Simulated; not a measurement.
Results of a calculation; reference values are marked as such.
All-electron atom: Lr3+ in [Rn] 5f13.75 6f0.25 (fractional occupations, a model configuration). Level of theory: scalar-relativistic Kohn-Sham, exchange-only PBE, spin-polarised, spherical densities, point nucleus; open shells are filled with parallel spins first (spin-orbit coupling, left out, can overturn this in heavy ions) (a radial shooting solver on a logarithmic mesh with Libxc functionals).

Normalised radial functions P(r) = r R(r), r in bohr:

```
   r/bohr * 5f down (the largest magnitude, 1.1, reaches the edge; | marks zero)
 0.001114                             *
 0.001547                             *
 0.002147                             *
 0.002981                             *
 0.004171                             *
 0.005791                             *
 0.008039                             *
  0.01116                             *
  0.01549                             *
  0.02168                             *
  0.03009                             *
  0.04177                             |*
  0.05799                             | *
   0.0805                             |    *
   0.1117                             |        *
   0.1564                             |            *
   0.2171                             |             *
   0.3013                             |     *
   0.4183                    *        |
   0.5807      *                      |
   0.8061  *                          |
    1.128        *                    |
    1.566                 *           |
    2.174                       *     |
    3.018                           * |
    4.189                             *
    5.815                             *
    8.138                             *
     11.3                             *
    15.68                             *
```

5f down: eigenvalue -38.734 eV, 1 radial node at r = 0.350 bohr, <r> = 0.977 bohr, 90 % of the charge inside 1.54 bohr.

Run time: the run behind this took 0.41 s (wall time) on one thread (processor not recorded).
